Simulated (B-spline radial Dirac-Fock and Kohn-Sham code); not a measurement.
**Internal conversion coefficients of Hs at 200 keV**

Z = 108 (hassium), transition energy 200 keV. Level of theory: a Dirac-Hartree-Slater potential of the neutral atom with a Latter tail (no hole, which puts coefficients of high multipoles low close above an edge), finite nucleus with surface currents; an atomic code on a B-spline grid. Subshells that would emit electrons below 1 keV are left out.

Input of the calculation (task.json; shells as n, l, electrons):

```json
{"items": [{
  "Z": 108,
  "q": 0,
  "cfg": [[1, 0, 2], [2, 0, 2], [2, 1, 6], [3, 0, 2], [3, 1, 6], [3, 2, 10], [4, 0, 2], [4, 1, 6], [4, 2, 10], [4, 3, 14], [5, 0, 2], [5, 1, 6], [5, 2, 10], [5, 3, 14], [6, 0, 2], [6, 1, 6], [6, 2, 6], [7, 0, 2]],
  "A": 269,
  "rrms": 5.9666,
  "do": "conversion",
  "gamma": [200],
  "edges": {"K": 174087.47, "L1": 34852.36, "L2": 33946.07, "L3": 25036.12, "M1": 9268.73, "M2": 8820.56, "M3": 6679.22, "M4": 5963.47, "M5": 5579.51, "N1": 2600.99, "N2": 2382.17, "N3": 1778.35, "N4": 1432.46, "N5": 1330.66, "N6": 874.4, "N7": 844.68, "O1": 650.63, "O2": 554.22, "O3": 385.82, "O4": 243.76, "O5": 219.25, "P1": 110.65, "P2": 77.63}
}]}
```

Command: `python xray2_run.py task.json out`

| subshell | electron energy (keV) | E2 | E3 | E4 | E5 | M2 |
| --- | --- | --- | --- | --- | --- | --- |
| K | 25.91 | 0.103 | 0.0920 | 0.0635 | 0.0394 | 22.9 |
| L1 | 165.15 | 0.173 | 1.69 | 11.1 | 61.8 | 11.2 |
| L2 | 166.05 | 1.25 | 16.1 | 122 | 759 | 1.81 |
| L3 | 174.96 | 0.419 | 3.86 | 26.4 | 158 | 1.60 |
| M1 | 190.73 | 0.0547 | 0.612 | 4.57 | 29.2 | 3.11 |
| M2 | 191.18 | 0.360 | 5.09 | 43.1 | 302 | 0.561 |
| M3 | 193.32 | 0.130 | 1.25 | 8.84 | 55.6 | 0.508 |
| M4 | 194.04 | 0.00245 | 0.0498 | 2.87 | 61.4 | 0.0110 |
| M5 | 194.42 | 0.000745 | 0.0653 | 1.87 | 29.3 | 0.000353 |
| total |  | 2.72 | 31.7 | 247 | 1670 | 43.3 |

Question: For a pure E4 transition, what fraction of decays emits a photon?

Answer: 1/(1 + α) = 0.00404 with the total α = 247; the total includes the outer subshells that are not listed.

Run: 1.8 s of CPU time on 1 thread of AMD EPYC 9R45 (shared host), peak memory 0.55 GiB.
